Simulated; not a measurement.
The input (input.yaml):

```yaml
crystal:
  periodic: [false, false, false]
  atoms:
    - { symbol: Sn, position_ang: [0.0, 0.0, 0.0] }
    - { symbol: C, position_ang: [0.0, 0.0, 2.5] }
    - { symbol: H, position_ang: [-0.9996, -0.3092, 2.8705] }
    - { symbol: H, position_ang: [0.7676, -0.7111, 2.8705] }
    - { symbol: H, position_ang: [0.232, 1.0203, 2.8705] }
    - { symbol: H, position_ang: [1.6408, 0.0, -0.5794] }
    - { symbol: H, position_ang: [-0.8195, 1.4198, -0.5794] }
    - { symbol: H, position_ang: [-0.8195, -1.4198, -0.5794] }
    - { symbol: F, position_ang: [1.1381, 1.7163, 0.6842] }
    - { symbol: H, position_ang: [0.7711, 1.1629, 1.8676] }
basis:
  gaussian: { orbitals: def2-SVP }
hamiltonian:
  xc: hf
relax:
  f_tol: 0.15
  max_steps: 25
  restrain:
    - { distance: [0, 8], at: 1.87, k: 30.0 }
    - { distance: [9, 1], at: 1.11, k: 30.0 }
    - { distance: [0, 1], at: 3.35, k: 30.0 }
    - { distance: [9, 8], at: 2.12, k: 30.0 }
```

Command:

```bash
$ dft run input.yaml --threads 2 --pin off --max-ram 3072MiB --backend cpu --events-out ev --progress --plain --runs-dir out
```

Hardware: 2 threads of Intel(R) Xeon(R) Platinum 8375C CPU @ 2.90GHz (Ice Lake) (shared host).

**Question.** Roughly how long does this run take, and how much memory?

**Answer.** 28 s, with a peak of 0.19 GiB, for 20 ionic steps.
